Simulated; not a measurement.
System: CH$_{5}$Ge (charge 0, doublet). It need not be the lowest isomer of its formula. SMILES: [CH2][GeH3]

Atoms: Ge1, C2, H3, H4, H5, H6, H7. Bonds: Ge1-C2, Ge1-H3, Ge1-H4, Ge1-H5, C2-H6, C2-H7.

Optimised bond lengths (Å) and angles (degrees) at several levels: SVWN5/def2-TZVP with the program; PBE/def2-TZVP with the program; wB97X-V/def2-TZVP with the program.

| coordinate | SVWN5/def2-TZVP | PBE/def2-TZVP | wB97X-V/def2-TZVP |
|---|---|---|---|
| Ge1-C2 | 1.895 | 1.928 | 1.922 |
| Ge1-H3 | 1.548 | 1.554 | 1.539 |
| Ge1-H4 | 1.540 | 1.548 | 1.535 |
| C2-H6 | 1.094 | 1.091 | 1.085 |
| C2-Ge1-H3 | 110.9 | 111.0 | 110.8 |
| C2-Ge1-H4 | 110.5 | 110.2 | 109.9 |
